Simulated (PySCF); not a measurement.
Order these species by their calculated properties.

Species are written as SMILES; each is one conformer at its optimised geometry, gas phase (atoms past krypton carry core potentials, spin–orbit coupling is left out); the electronic structure was computed with PySCF and density fitting.

Dipoles, sizes and rotational constants follow the conformer. The torsions of the flexible species, by atom-mapped SMILES:
- `[CH2:1]=[CH:2][CH2:3][P@H+:4]([CH3:5])[PH2:6]`: C1–C2–C3–P4 106°, C2–C3–P4–C5 -61°, H–P6–P4–C3 -72°, H–P6–P4–C3 -167°
- `[CH3:1][AsH:2][CH2:3][c:4]1[cH:5][cH:6][cH:7][cH:8][cH:9]1`: C1–As2–C3–C4 -69°, As2–C3–C4–C5 105°
- `[CH3:1][S:2](=[O:3])(=[O:4])[CH2:5][B:6]([OH:7])[OH:8]`: C1–S2–C5–B6 69°, S2–C5–B6–O7 -153°, H–O7–B6–C5 -178°, H–O8–B6–C5 1°
- `[GeH3:1][O:2][C:3]1=[CH:4][CH:5]=[CH:6][CH:7]=[CH:8][BH:9]1`: Ge1–O2–C3–C4 -179°
- `[CH2:1]=[CH:2][O:3][C:4]([F:5])([F:6])[F:7]`: C1–C2–O3–C4 0°, C2–O3–C4–F5 180°
- `[SiH3:1][SiH2:2][NH:3][c:4]1[cH:5][cH:6][cH:7][cH:8][cH:9]1`: Si1–Si2–N3–C4 61°, Si2–N3–C4–C5 -173°
- `[CH3:1][S:2][SiH2:3][F:4]`: C1–S2–Si3–F4 65°
- `[CH3:1][O:2][CH2:3][NH2+:4][BH2-:5][PH2:6]`: C1–O2–C3–N4 82°, O2–C3–N4–B5 178°, C3–N4–B5–P6 -171°, H–P6–B5–N4 161°, H–P6–B5–N4 -103°
- `[CH3:1][CH2:2][O:3][CH:4]([F:5])[F:6]`: C1–C2–O3–C4 -174°, C2–O3–C4–F5 -68°

Question: Rank by HOMO–LUMO gap, highest first (CAM-B3LYP/def2-SVPD at PBE0-D3(BJ)/def2-SVP geometries).
A. `CS[SiH2]F`
B. `C=CC[P@H+](C)P`
C. `[I][Be][CH3]`
D. `C[AsH]Cc1ccccc1`
E. `CS(=O)(=O)CB(O)O`
F. `[GeH3][O]C1=CC=CC=CB1`
G. `C=COC(F)(F)F`
H. `c1ccc(N[SiH2][SiH3])cc1`

Answer: E (10.54 eV), G (10.21 eV), C (9.63 eV), A (9.47 eV), B (8.89 eV), D (8.52 eV), H (7.94 eV), F (6.85 eV).

Q: Give the two extremes of that set in kcal/mol.

A: `[GeH3][O]C1=CC=CC=CB1`: 158 kcal/mol; `CS(=O)(=O)CB(O)O`: 243 kcal/mol.

Question: Rank by vertical ionisation energy, highest first (ΔSCF CAM-B3LYP/def2-SVPD at PBE0-D3(BJ)/def2-SVP geometries).
A. `C[AsH]Cc1ccccc1`
B. `C=COC(F)(F)F`
C. `c1cccc(c1)N[SiH2][SiH3]`
D. `C(C=C)[P@@H+](P)C`
E. `CS[SiH2]F`
F. `COC[NH2+][BH2-]P`
G. `[GeH3][O]C1=CC=CC=CB1`
H. `CCOC(F)F`

Answer: D (13.90 eV), H (11.35 eV), B (10.30 eV), E (9.67 eV), A (8.49 eV), F (8.26 eV), G (8.08 eV), C (7.71 eV).

Q: Give the two extremes of that set in kJ/mol.

A: `[SiH3][SiH2]Nc1ccccc1`: 744 kJ/mol; `C=CC[P@H+](C)P`: 1342 kJ/mol.

Question: Rank by dipole moment, lowest first (CAM-B3LYP/def2-SVPD at PBE0-D3(BJ)/def2-SVP geometries).
A. `CCOC(F)F`
B. `CS(=O)(=O)CB(O)O`
C. `CS[SiH2]F`
D. `C[AsH]Cc1ccccc1`

Answer: D (0.84 D), C (1.63 D), A (3.04 D), B (3.71 D).

Question: Rank by HOMO energy, lowest first (CAM-B3LYP/def2-SVPD at PBE0-D3(BJ)/def2-SVP geometries).
A. `COC[NH2+][BH2-]P`
B. `[SiH2]([SiH3])Nc1ccccc1`
C. `[GeH3][O]C1=CC=CC=CB1`
D. `c1ccccc1C[AsH]C`
E. `CS(=O)(=O)CB(O)O`
F. `C=CC[P@H+](C)P`
G. `FC(OC=C)(F)F`
H. `CCOC(F)F`

Answer: F (-13.08 eV), H (-10.32 eV), E (-10.16 eV), G (-9.22 eV), D (-7.90 eV), C (-7.52 eV), A (-7.37 eV), B (-7.19 eV).

Q: By how much do the two ends of that ranking differ?

A: By 5.89 eV, between `[SiH3][SiH2]Nc1ccccc1` and `C=CC[P@H+](C)P`.

Question: Rank by electronic spatial extent ⟨r²⟩ about the centre of nuclear charge, highest first (CAM-B3LYP/def2-SVPD at PBE0-D3(BJ)/def2-SVP geometries).
A. `CS(=O)(=O)CB(O)O`
B. `C=COC(F)(F)F`
C. `CS[SiH2]F`
D. `CCOC(F)F`
E. `[SiH3][SiH2]NC1=CC=CC=C1`
F. `[GeH3][O]C1=CC=CC=CB1`
G. `C[AsH]Cc1ccccc1`
H. `C=CC[P@H+](C)P`

Answer: F (2235 bohr²), E (2132 bohr²), G (1970 bohr²), H (1181 bohr²), A (1158 bohr²), D (684 bohr²), B (636 bohr²), C (547 bohr²).

Question: Rank by lowest singlet excitation, lowest first (TDDFT CAM-B3LYP/def2-SVPD at PBE0-D3(BJ)/def2-SVP geometries).
A. `C=CC[P@H+](C)P`
B. `[CH3][Be][I]`
C. `C=COC(F)(F)F`
D. `c1ccc(C[AsH]C)cc1`
E. `FC(F)OCC`
F. `CS(=O)(CB(O)O)=O`
G. `CS[SiH2]F`

Answer: D (5.28 eV), G (5.84 eV), B (6.18 eV), A (6.50 eV), C (7.34 eV), F (7.86 eV), E (8.41 eV).

Q: By how much do the two ends of that ranking differ?

A: By 3.13 eV, between `CCOC(F)F` and `C[AsH]Cc1ccccc1`.

Cost: 10 timed runs behind this (TDDFT CAM-B3LYP/def2-SVPD; inputs of 6 to 20 atoms) took 16 s to 12 min of wall time each (median 2 min), on one thread of Arm Neoverse N1 or Arm Neoverse V2 (where recorded). Some hosts were shared, so the times are rough.
